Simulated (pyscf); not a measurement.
Optimised with ωB97X-D3(BJ)/def2-SVP in PySCF.

Question: PBE/def2-TZVP puts the barrier of :HSi–AsH₂ [singlet] + AsH₃ -> H₂As–SiH₂–AsH₂ (insertion; singlet surface; As–H broken, As–Si, H–Si formed) at -45.3 kJ/mol and the reaction energy at -229.1 kJ/mol, from the separated reactants. What do B3LYP-D3(BJ)/def2-TZVP, M06-2X/def2-TZVP, ωB97M-D3(BJ)/def2-TZVP give on the same structures?

Answer: B3LYP-D3(BJ): ΔE‡ = -29.1 kJ/mol, ΔE = -232.8 kJ/mol; M06-2X: ΔE‡ = -24.0 kJ/mol, ΔE = -231.5 kJ/mol; ωB97M-D3(BJ): ΔE‡ = -14.0 kJ/mol, ΔE = -229.3 kJ/mol. PBE's barrier lies under all of them, by 16.1 to 31.2 kJ/mol. Its reaction energy matches one of them and lies within 3.6 kJ/mol of the others. Low barriers are usual for a GGA, whose delocalisation error favours stretched bonds. On the reactant side the descent ends in an adduct with a As–Si, H–Si contact, 32.5 kJ/mol under the separated species and 1.5 kJ/mol under the saddle at ωB97X-D3(BJ)/def2-TZVP. At B3LYP-D3(BJ), M06-2X, ωB97M-D3(BJ) the saddle lies under the separated reactants, which points to a path from their complex (located at ωB97X-D3(BJ) alone). At PBE it lies under them too. All four values are single points on the ωB97X-D3(BJ)/def2-SVP saddle; each level's own saddle, if it has one, may differ in place and height. What is counted as formed (As–Si, H–Si) is already present as a longer contact in the reactant adduct; forming that adduct is a step of its own. At ωB97X-D3(BJ) the barrier from the zero used here is -31.0 kJ/mol. :HSi–AsH₂ [singlet] lies 70.3 kJ/mol over its isomer H₂Si=AsH, and others may lie lower still (electronic energy, ωB97M-D3(BJ)). One saddle was located; it need not be the lowest between these sides. Elements up to Kr have no core potential and no relativistic terms here.
